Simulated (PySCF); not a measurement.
Level of theory: B3LYP-D3(BJ)/def2-TZVP (PySCF). All species are isolated molecules in the gas phase. One relaxed conformer stands for a flexible species; it need not be the lowest. B3LYP has the VWN-RPA correlation part, as in Gaussian. 

Reference species (SMILES): `C#CCN` (neutral, multiplicity 1).

The HOMO–LUMO gap is 7.37 eV.

Changed species: `CCC#N`.

### Question
Give the shifts of the HOMO–LUMO gap.

### Answer
the HOMO–LUMO gap rises by 1.89 eV, to 9.26 eV.
